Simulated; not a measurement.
Series AlX3: PBE-D4/def2-TZVP single points on relaxed structures, gas phase. Core potentials for I, no spin–orbit coupling. Binding counts from free atoms in the multiplicity of their measured ground term, without zero-point energy. The structures are stationary points that may keep the symmetry of their start.

| species | atoms | state | geometry | HOMO (eV) | LUMO (eV) | gap (eV) | binding per atom (eV) | point group (within 0.1 Å) |
| --- | --- | --- | --- | --- | --- | --- | --- | --- |
| AlH3 | 4 | singlet | PBE0-D4/def2-TZVP | -7.30 | -2.53 | 4.77 | 2.21 | D3h |
| AlCl3 | 4 | singlet | PBE-D4/def2-TZVP | -7.96 | -2.24 | 5.72 | 3.36 | D3h |
| AlI3 | 4 | singlet | r2SCAN-D4/def2-SVP | -6.61 | -2.72 | 3.90 | 2.45 | D3h |
| AlF3 | 4 | singlet | PBE-D4/def2-TZVP | -9.61 | -2.50 | 7.10 | 4.62 | D3h |
| Al(OH)3 (AlO3H3) | 7 | singlet | PBE-D4/def2-TZVP | -7.28 | -1.41 | 5.87 | 4.15 | C3h |
| Al(CN)3 (AlC3N3) | 7 | singlet | PBE-D4/def2-SVP | -9.22 | -4.74 | 4.48 | 5.58 | D3h |
| Al(NCS)3 (AlC3S3N3) | 10 | singlet | B3LYP-D4/def2-SVP | -6.53 | -3.09 | 3.44 | 5.23 | – |
| Al(NH2)3 (AlN3H6) | 10 | singlet | r2SCAN-D4/def2-SVP | -5.28 | -0.53 | 4.75 | 3.63 | D3 |
| Al(NCO)3 (AlC3N3O3) | 10 | singlet | PBE0-D4/def2-SVP | -7.43 | -2.37 | 5.07 | 5.94 | D3h |
| AlMe3 (C3H9Al) | 13 | singlet | PBE-D4/def2-SVP | -6.28 | -1.18 | 5.10 | 3.79 | – |
| Al(OMe)3 (C3H9AlO3) | 16 | singlet | PBE0-D4/def2-SVP | -6.33 | -1.10 | 5.23 | 4.14 | – |
| Al(CH2SiH3)3 (C3H15AlSi3) | 22 | singlet | PBE0-D4/def2-SVP | -6.60 | -1.79 | 4.81 | 3.47 | – |
| Al(NMe2)3 (C6H18AlN3) | 28 | singlet | r2SCAN-D4/def2-SVP | -4.65 | -0.53 | 4.12 | 4.01 | D3 |

The gap (eV) runs from 3.44 (Al(NCS)3) to 7.10 (AlF3).

Run times: 51 of the runs behind this (inputs of 4 to 28 atoms) needed 0.15 to 45 s of wall time each (median 2.8 s), on 2 to 4 threads of various AMD EPYC and Arm Neoverse processors, plus one NVIDIA H100 GPU for 9 of the runs. For example: PBE0-D4/def2-TZVP relaxation (4 atoms), 1.1 s on 4 threads; PBE0-D4/def2-SVP relaxation (3 runs, 10 to 22 atoms), 10 to 45 s each on 2 to 4 threads. The times give a sense of scale, and aren't a controlled comparison. The hosts and some GPUs were shared, so the times are rough. The program was a development build.
